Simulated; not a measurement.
Problem. All-electron atom: neutral plutonium in [Rn] 5f6.5 7s1.5 (fractional occupations, a model configuration). Calculated with a radial shooting solver on a logarithmic mesh with Libxc functionals: scalar-relativistic Kohn-Sham, PBE, spin-unpolarised, spherical densities, point nucleus. Some entries of the table are withheld. Estimate them.

orbital,occ.,eigenvalue (hartree),<r^2> (bohr^2)
1s,2,-4498.433,0.0002455
2s,2,-847.9273,0.003660
2p,6,-698.3185,0.003317
3s,2,-215.4687,0.02345
3p,6,-174.1878,0.02540
3d,10,-139.7324,0.02119
4s,2,-55.49820,0.1078
4p,6,-42.03605,0.1266
4d,10,-28.95128,0.1378
4f,14,-15.23056,0.1354
5s,2,(1),0.4563
5p,6,-8.12172,0.5834
5d,10,-3.82299,0.8090
6s,2,-1.74428,2.260
6p,6,-0.77613,3.639
7s,1.5,-0.12831,(2)
5f,6.5,-0.01607,3.353

Solution. 
(1) 5s eigenvalue (hartree): -12.32337
(2) 7s <r^2> (bohr^2): 20.74

The run behind this took 0.32 s of wall time on one thread (processor not recorded).
